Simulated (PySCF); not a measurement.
PySCF input (M06-2X/def2-TZVPD):

```python
from pyscf import gto, scf, dft

mol = gto.M(
    atom='''
    Ga   -0.00000000   -0.00000000   -0.75169122
    Cl    0.00000000    0.00000000    1.37073104
    ''',
    basis='def2-tzvpd',
    charge=1,
    spin=1,
    symmetry='C2v',
    verbose=4,
)

mf = dft.UKS(mol, xc='m062x').density_fit(auxbasis='def2-universal-jkfit')
mf.grids.level = 4
mf.conv_tol = 1e-9
mf.max_cycle = 100
mf.max_memory = 1500
mf.kernel()
if not mf.converged:
    mf = mf.newton()
    mf.kernel(mf.make_rdm1())
mf.analyze()
```

End of the output:

```
Extra cycle  E= -2384.7600128797  delta_E= -1.91e-11  |g|= 2.76e-06  |ddm|= 9.25e-06
converged SCF energy = -2384.7600128797  <S^2> = 0.75667762  2S+1 = 2.0066665
**** SCF Summaries ****
Total Energy =                       -2384.760012879700298
Nuclear Repulsion Energy =             131.395337963916774
One-electron Energy =                -3568.552078757242725
Two-electron Energy =                 1052.396727913625455
Two-electron Coulomb Energy =         1155.516720994705338
DFT Exchange-Correlation Energy =     -103.119993081079997
HOMO-LUMO gap [eV] =                     4.658729338149562
Wave-function symmetry = A1
alpha occupancy for each irrep:     A1   A2   B1   B2
                                    13    1    5    5
beta  occupancy for each irrep:     A1   A2   B1   B2
                                    12    1    5    5
**** MO energy ****
alpha MO #1 (A1 #1), energy= -375.083825315169 occ= 1
alpha MO #2 (A1 #2), energy= -102.892102953902 occ= 1
alpha MO #3 (A1 #3), energy= -46.9568820195211 occ= 1
alpha MO #4 (B1 #1), energy= -41.7105913436753 occ= 1
alpha MO #5 (B2 #1), energy= -41.7105913436753 occ= 1
alpha MO #6 (A1 #4), energy= -41.7092377785007 occ= 1
alpha MO #7 (A1 #5), energy= -10.0519884606836 occ= 1
alpha MO #8 (A1 #6), energy= -7.7782566670108 occ= 1
alpha MO #9 (B1 #2), energy= -7.76872462405345 occ= 1
alpha MO #10 (B2 #2), energy= -7.76872462405344 occ= 1
alpha MO #11 (A1 #7), energy= -6.08551473894834 occ= 1
alpha MO #12 (B1 #3), energy= -4.35660211412455 occ= 1
alpha MO #13 (B2 #3), energy= -4.35660211412456 occ= 1
alpha MO #14 (A1 #8), energy= -4.3523175497927 occ= 1
alpha MO #15 (A1 #9), energy= -1.32361198948168 occ= 1
alpha MO #16 (A2 #1), energy= -1.3219070669747 occ= 1
alpha MO #17 (A1 #10), energy= -1.32190449895368 occ= 1
alpha MO #18 (B1 #4), energy= -1.31767982811061 occ= 1
alpha MO #19 (B2 #4), energy= -1.3176798281106 occ= 1
alpha MO #20 (A1 #11), energy= -1.15347041632635 occ= 1
alpha MO #21 (A1 #12), energy= -0.748479085295052 occ= 1
alpha MO #22 (B1 #5), energy= -0.632696779392873 occ= 1
alpha MO #23 (B2 #5), energy= -0.632696779392875 occ= 1
alpha MO #24 (A1 #13), energy= -0.599640943358185 occ= 1
alpha MO #25 (B1 #6), energy= -0.272017909114872 occ= 0
alpha MO #26 (B2 #6), energy= -0.272017909114872 occ= 0
alpha MO #27 (A1 #14), energy= -0.167718835405772 occ= 0
alpha MO #28 (A1 #15), energy= -0.130756916011638 occ= 0
alpha MO #29 (A1 #16), energy= -0.0834296494011714 occ= 0
alpha MO #30 (A2 #2), energy= -0.0834295870188826 occ= 0
alpha MO #31 (B1 #7), energy= -0.080440904973246 occ= 0
alpha MO #32 (B2 #7), energy= -0.0804409049732442 occ= 0
alpha MO #33 (A1 #17), energy= -0.0752882847841667 occ= 0
alpha MO #34 (B1 #8), energy= -0.0583900610147126 occ= 0
alpha MO #35 (B2 #8), energy= -0.0583900610147161 occ= 0
alpha MO #36 (A1 #18), energy= -0.0464136561659565 occ= 0
alpha MO #37 (A1 #19), energy= -0.00136378710810803 occ= 0
alpha MO #38 (A2 #3), energy= 0.0447232072849229 occ= 0
alpha MO #39 (A1 #20), energy= 0.0447233135998637 occ= 0
alpha MO #40 (B1 #9), energy= 0.0526818691979418 occ= 0
alpha MO #41 (B2 #9), energy= 0.0526818691979418 occ= 0
alpha MO #42 (A1 #21), energy= 0.0895629878885246 occ= 0
alpha MO #43 (A1 #22), energy= 0.108426261580992 occ= 0
alpha MO #44 (A2 #4), energy= 0.10842665916991 occ= 0
alpha MO #45 (B1 #10), energy= 0.120424790442543 occ= 0
alpha MO #46 (B2 #10), energy= 0.12042479044254 occ= 0
alpha MO #47 (A1 #23), energy= 0.129770010758108 occ= 0
alpha MO #48 (B1 #11), energy= 0.196532934624825 occ= 0
alpha MO #49 (B2 #11), energy= 0.196532934624832 occ= 0
alpha MO #50 (A1 #24), energy= 0.245238802222175 occ= 0
alpha MO #51 (A1 #25), energy= 0.274831033601941 occ= 0
alpha MO #52 (B1 #12), energy= 0.365504277702057 occ= 0
alpha MO #53 (B2 #12), energy= 0.365504277702055 occ= 0
alpha MO #54 (A1 #26), energy= 0.403661604970548 occ= 0
alpha MO #55 (B1 #13), energy= 0.432804889471326 occ= 0
alpha MO #56 (B2 #13), energy= 0.432804889471329 occ= 0
alpha MO #57 (A2 #5), energy= 0.444458821031867 occ= 0
alpha MO #58 (A1 #27), energy= 0.44446002406092 occ= 0
alpha MO #59 (A1 #28), energy= 0.600787893367226 occ= 0
alpha MO #60 (B1 #14), energy= 0.67252547059859 occ= 0
alpha MO #61 (B2 #14), energy= 0.672525470598593 occ= 0
alpha MO #62 (A1 #29), energy= 0.686674487504987 occ= 0
alpha MO #63 (A2 #6), energy= 0.686676118224297 occ= 0
alpha MO #64 (A2 #7), energy= 0.705722523890116 occ= 0
alpha MO #65 (A1 #30), energy= 0.705726120903252 occ= 0
alpha MO #66 (B1 #15), energy= 0.719180499792939 occ= 0
alpha MO #67 (B2 #15), energy= 0.719180499792904 occ= 0
alpha MO #68 (A1 #31), energy= 0.760673621557714 occ= 0
alpha MO #69 (B1 #16), energy= 0.902867553399053 occ= 0
alpha MO #70 (B2 #16), energy= 0.902867553399053 occ= 0
alpha MO #71 (A1 #32), energy= 0.903806696490289 occ= 0
alpha MO #72 (A1 #33), energy= 1.03834313121177 occ= 0
alpha MO #73 (A1 #34), energy= 1.74204901690009 occ= 0
alpha MO #74 (A2 #8), energy= 1.74205893182135 occ= 0
alpha MO #75 (B1 #17), energy= 1.77267977822165 occ= 0
alpha MO #76 (B2 #17), energy= 1.77267977822165 occ= 0
alpha MO #77 (A1 #35), energy= 1.78825643485443 occ= 0
alpha MO #78 (B1 #18), energy= 1.89355728272878 occ= 0
alpha MO #79 (B2 #18), energy= 1.89355728272877 occ= 0
alpha MO #80 (A1 #36), energy= 1.91890642549933 occ= 0
alpha MO #81 (A2 #9), energy= 1.9189266390005 occ= 0
alpha MO #82 (A1 #37), energy= 1.96958496990018 occ= 0
alpha MO #83 (B1 #19), energy= 2.08315403610677 occ= 0
alpha MO #84 (B2 #19), energy= 2.08315403610673 occ= 0
alpha MO #85 (B1 #20), energy= 2.09169065020702 occ= 0
alpha MO #86 (B2 #20), energy= 2.091690650207 occ= 0
alpha MO #87 (A1 #38), energy= 2.10077165539131 occ= 0
alpha MO #88 (A2 #10), energy= 2.10078666349247 occ= 0
alpha MO #89 (B1 #21), energy= 2.2607162984896 occ= 0
alpha MO #90 (B2 #21), energy= 2.26071629848954 occ= 0
alpha MO #91 (A1 #39), energy= 2.29098223880312 occ= 0
alpha MO #92 (A1 #40), energy= 2.63579650509574 occ= 0
alpha MO #93 (B1 #22), energy= 3.04396840602183 occ= 0
alpha MO #94 (B2 #22), energy= 3.04396840602183 occ= 0
alpha MO #95 (A1 #41), energy= 3.44992656433677 occ= 0
alpha MO #96 (A1 #42), energy= 4.69160000453277 occ= 0
alpha MO #97 (B1 #23), energy= 10.6220237447384 occ= 0
alpha MO #98 (B2 #23), energy= 10.6220237447384 occ= 0
alpha MO #99 (A1 #43), energy= 10.9727281248642 occ= 0
alpha MO #100 (A1 #44), energy= 24.7520681625312 occ= 0
beta  MO #1 (A1 #1), energy= -375.081954531132 occ= 1
beta  MO #2 (A1 #2), energy= -102.887651387849 occ= 1
```
